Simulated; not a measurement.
Reaction (ligand exchange at the Si–C bond): `F[SiH2]C#C[SiH2]Cl` + `N[SiH3]` → `[SiH3]N[SiH2]Cl` + `C#C[SiH2]F`

Program: an electronic-structure code. Geometries: PBE0-D4/def2-TZVP. ΔE: electronic, gas phase. CCSD(T)/CBS adds triple-zeta CCSD(T) − MP2 to the extrapolated MP2 energy (def2 sets, frozen cores). This one scheme is used for every species. Functionals use def2-TZVPP. Each species was taken in one conformer, which may not be the lowest.

```json
{"level": "LDA (SPW92)", "ΔE (kJ/mol)": "-36.7", "difference from CCSD(T)/CBS": "2.6"}
{"level": "r2SCAN-D4", "ΔE (kJ/mol)": "-35.1", "difference from CCSD(T)/CBS": "4.2"}
{"level": "PBE0-D4", "ΔE (kJ/mol)": "-35.1", "difference from CCSD(T)/CBS": "4.2"}
{"level": "BHLYP-D4", "ΔE (kJ/mol)": "-41.8", "difference from CCSD(T)/CBS": "-2.5"}
{"level": "CAM-B3LYP-D4", "ΔE (kJ/mol)": "-40.4", "difference from CCSD(T)/CBS": "-1.1"}
{"level": "PBE-QIDH", "ΔE (kJ/mol)": "-36.8", "difference from CCSD(T)/CBS": "2.5"}
{"level": "r2SCAN", "ΔE (kJ/mol)": "-34.6", "difference from CCSD(T)/CBS": "4.7"}
{"level": "r2SCAN0", "ΔE (kJ/mol)": "-37.2", "difference from CCSD(T)/CBS": "2.1"}
{"level": "BHLYP", "ΔE (kJ/mol)": "-37.7", "difference from CCSD(T)/CBS": "1.6"}
{"level": "CAM-B3LYP", "ΔE (kJ/mol)": "-38.0", "difference from CCSD(T)/CBS": "1.3"}
{"level": "LC-ωPBE", "ΔE (kJ/mol)": "-38.1", "difference from CCSD(T)/CBS": "1.2"}
{"level": "MP2/def2-TZVPP", "ΔE (kJ/mol)": "-37.3", "difference from CCSD(T)/CBS": "2.0"}
{"level": "CCSD(T)/def2-TZVPP", "ΔE (kJ/mol)": "-38.6", "difference from CCSD(T)/CBS": "0.7"}
{"level": "HF/def2-QZVPP", "ΔE (kJ/mol)": "-41.0", "difference from CCSD(T)/CBS": "-1.7"}
{"level": "MP2/def2-QZVPP", "ΔE (kJ/mol)": "-38.0", "difference from CCSD(T)/CBS": "1.3"}
{"level": "SCS-MP2/def2-QZVPP", "ΔE (kJ/mol)": "-37.7", "difference from CCSD(T)/CBS": "1.6"}
{"level": "CCSD(T)/CBS", "ΔE (kJ/mol)": "-39.3", "difference from CCSD(T)/CBS": "0"}
```

Largest T1 diagnostic among the species: 0.012.

Leaving LDA and LC-ωPBE aside and taking each functional with its dispersion term where it has one, the values, not all of them listed here, spread over 9.9 kJ/mol, from BHLYP-D4 to PBE-D4. LDA lies −7.5 kJ/mol from PBE without D4. From BLYP to BHLYP (50 % exact exchange), in def2-TZVPP and without D4, ΔE moves by −8.1 kJ/mol.

CCSD(T)/CBS has its own doubt, a few kJ/mol and more with outer-core shells, so smaller differences from it don't rank the levels.

Wall times of runs on species here (7 to 10 atoms): LC-wPBE/def2-TZVPP single point (2 runs), 0.7 to 3.2 s each on 2 to 4 threads; PBE0-D4/def2-TZVPP single point (4 runs), 0.6 to 5.5 s each on 2 to 4 threads; CAM-B3LYP-D4/def2-TZVPP single point (4 runs), 0.8 to 6 s each on 2 to 4 threads; MP2/def2-QZVPP single point (2 runs), 20 to 32 s each on 2 to 4 threads; CCSD(T)/def2-QZVPP single point (2 runs), 8.5 to 49 s each on 2 to 4 threads, plus one NVIDIA H100 GPU for one of the runs; PBE0-D4/def2-TZVP vibrational analysis (4 runs), 15 s to 4.4 min each on 2 to 4 threads. They ran on Arm Neoverse V2 or Intel Xeon Platinum 8259CL (where recorded). Some hosts and some GPUs were shared with other jobs. The program was a development build.
